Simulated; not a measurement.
Values are calculated unless marked as measured or tabulated.
The cerium ion Ce+, configuration [Kr] 4d10 4f1 5s2 5p5.75 5d2 6s0.25 (fractional occupations, a model configuration).

Code: a radial shooting solver on a logarithmic mesh with Libxc functionals. Model: scalar-relativistic Kohn-Sham, Wu-Cohen GGA, spin-polarised, spherical densities, point nucleus; open shells are filled with parallel spins first (spin-orbit coupling, left out, can overturn this in heavy ions).

Energy parts (hartree):
| part | energy |
|---|---|
| total | -8859.2222 |
| kinetic | 9390.1902 |
| electron-nucleus | -21451.2103 |
| Hartree | 3410.0786 |
| exchange-correlation | -208.2807 |

Orbitals (lengths in bohr, moments of r in powers of bohr; <r^-3> diverges for s and p1/2; r(90%) holds 90 % of the orbital's charge):
orbital  occ.  eigenvalue (hartree)  r(90%)  <r^-3>      <r^2>      <r^4>
1s up       1             -1479.958  0.0443       -  0.0008209  1.776e-06
1s down     1             -1479.958  0.0443       -  0.0008209  1.776e-06
2s up       1             -237.1101   0.163       -    0.01306  0.0002931
2s down     1             -237.1076   0.163       -    0.01306  0.0002931
2p up       3             -212.4047   0.150    7974    0.01041  0.0002145
2p down     3             -212.4026   0.150    7974    0.01041  0.0002145
3s up       1             -51.19756   0.409       -    0.08877    0.01192
3s down     1             -51.18682   0.409       -    0.08874    0.01192
3p up       3             -43.34003   0.415    1595    0.08879    0.01246
3p down     3             -43.32919   0.414    1596    0.08876    0.01245
3d up       5             -32.16644   0.397   218.6    0.07585    0.01035
3d down     5             -32.15702   0.396   218.7    0.07581    0.01034
4s up       1             -10.51105   0.915       -     0.4582     0.3053
4s down     1             -10.47970   0.915       -     0.4581     0.3051
4p up       3              -7.94543   0.981   344.4     0.5177     0.4008
4p down     3              -7.91394   0.981   344.4     0.5175     0.4003
4d up       5              -4.25226    1.12   38.75     0.6425     0.6722
4d down     5              -4.22008    1.12   38.78     0.6418     0.6699
4f up       1              -0.39411    1.92   4.230      1.624      7.635
4f down     0              -0.35535    1.88   4.298      1.566      6.964
5s up       1              -1.68817    2.19       -      2.597      9.936
5s down     1              -1.64105    2.17       -      2.575      9.748
5p up       3              -1.05229    2.58   49.72      3.530      19.13
5p down  2.75              -0.99971    2.56   50.62      3.485      18.64
5d up       2              -0.30760    4.22   2.646      8.766      137.3
5d down     0              -0.24606    4.28   2.681      8.932      146.6
6s up    0.25              -0.30747    5.70       -      17.48      454.5

The highest occupied level is 6s up at -8.367 eV. The configuration is held as typed, so some empty levels lie below it. Summed over all electrons, <r^2> = 60.87 bohr^2, which gives a Langevin (diamagnetic) susceptibility term of -48.2 x 10^-6 cm^3/mol.

The calculation behind this needed 0.36 s of wall time on one thread (processor not recorded).
